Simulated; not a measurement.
Trial structure: CH6F2Si2 (intended: SMILES FC[Si@H](F)[SiH3]), torsions set: F1-C2-Si3-Si5 = 180 deg, F4-Si3-Si5-H9 = 0 deg.

```xyz
11

F     -0.9931     0.5724     2.5761
C     -0.8822     0.7216     1.2070
Si     0.3455    -0.5170     0.5409
F      1.8502    -0.2608     1.2574
Si     0.5230    -0.2740    -1.6720
H     -0.5340     1.7487     0.9737
H     -1.8715     0.5505     0.7354
H     -0.1187    -1.8782     0.8466
H      1.9133     0.0561    -2.0182
H      0.1343    -1.5291    -2.3319
H     -0.3667     0.8096    -2.1149
```
Charge 0, spin multiplicity 1.

Problem. Describe the outcome of relaxing it with PBE0/def2-TZVP, restricted.

Solution. After 25 energy evaluations the energy has fallen by 6.12 kcal/mol and the intended bonds are there. The end point (C1): minimum. The set torsions now read 172, 57°.

Final geometry:
```xyz
11

F     -1.1937     0.3649     2.6062
C     -1.0202     0.5671     1.2432
Si     0.4861    -0.3693     0.5953
F      1.8148     0.2941     1.2065
Si     0.5758    -0.2526    -1.7498
H     -0.9233     1.6443     1.0660
H     -1.9263     0.2268     0.7261
H      0.4258    -1.7732     1.0764
H      1.8111    -0.9127    -2.2466
H     -0.6098    -0.9523    -2.3159
H      0.5598     1.1627    -2.2074
```

Another start of this set ends 0.45 kcal/mol lower at this level (same bonds; that end against this one: another conformation, F–C–Si–Si torsions −45° against 172°; C1). Bonds are judged by distance (1.2 times the sum of covalent radii, 1.32 for bridging hydrogen, 1.5 where pieces are held stiffly; atoms across a flat four-ring of two O, N, S or halogen bridges, and doubly bridged s-block atoms, are not joined).
